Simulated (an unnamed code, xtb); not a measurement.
**Relaxing a trial structure of C2H8MoN2O**

The starting geometry of this gas-phase singlet is a given trial structure with two atoms exchanged.

```xyz
14

C    -2.1952    1.1980   -0.5206
C     0.7461   -1.8470   -0.2400
Mo   -0.9649    0.6846   -0.1572
N     2.0093    0.8656   -0.5743
N     1.0017    0.1056    2.0406
O     0.6685    0.2451    0.3409
H    -2.9415    0.3911   -0.5667
H    -2.1354    1.6818   -1.5096
H    -2.5296    1.9415    0.2213
H     0.5422   -1.9452   -1.3171
H     1.7049   -2.3414   -0.0503
H    -0.0231   -2.4227    0.2962
H     2.8300    1.3071   -0.9778
H     1.2871    0.1359    3.0147
```

Task: One run relaxed it with r2SCAN-D4/def2-SVP. What is a likely outcome?

Result: It ends as a structure given below by its coordinates. Distances that change by over a tenth: C1–Mo3 (1.38 → 2.12 Å), Mo3–H7 (2.04 → 2.66 Å), Mo3–H8 (2.05 → 2.67 Å), N5–O6 (1.74 → 1.42 Å). Contacts that open: Mo3–H9 (2.04 → 2.76 Å). Contacts that close: C2–Mo3 (3.06 → 2.09 Å), Mo3–N4 (3.01 → 1.73 Å), Mo3–N5 (3.01 → 2.02 Å).

The energy falls by 32.01 eV over 33 steps:

| step | E − E(last) (eV) |
| --- | --- |
| 1 | 32.012 |
| 5 | 12.071 |
| 8 | 7.836 |
| 12 | 2.078 |
| 15 | 0.839 |
| 19 | 0.493 |
| 22 | 0.055 |
| 26 | 0.003 |
| 29 | 0.000 |
| 33 | 0.000 |

Final geometry (Å):

```xyz
14

C    -1.3765    0.8705   -0.2638
C     0.3889   -1.9022   -0.6003
Mo    0.5318    0.0437    0.1428
N     1.3853    1.0044   -1.0215
N     0.0274    0.3459    2.0726
O     1.4047    0.1365    1.8112
H    -2.1081    0.3103    0.3428
H    -1.5808    0.7335   -1.3394
H    -1.4687    1.9408   -0.0236
H    -0.1527   -1.8877   -1.5619
H     1.3910   -2.3313   -0.7718
H    -0.1641   -2.5165    0.1316
H     1.7821    1.9148   -1.2650
H    -0.0603    1.3372    2.3462
```

From the same start GFN2-xTB ends elsewhere, differing in Mo3–O6 (2.57 against 1.89 Å here), Mo3–H12 (1.89 against 2.65 Å here), N4–O6 (1.43 against 2.96 Å here).

From so rough a start the end depends on the optimiser's path, so another program may land elsewhere. The end wasn't checked by frequencies. Atoms past krypton carry core potentials, without spin–orbit terms. Run with the unnamed code, 5 min on 2 threads of Intel(R) Xeon(R) Processor @ 2.50GHz (Skylake/Cascade Lake), with other jobs on the host.
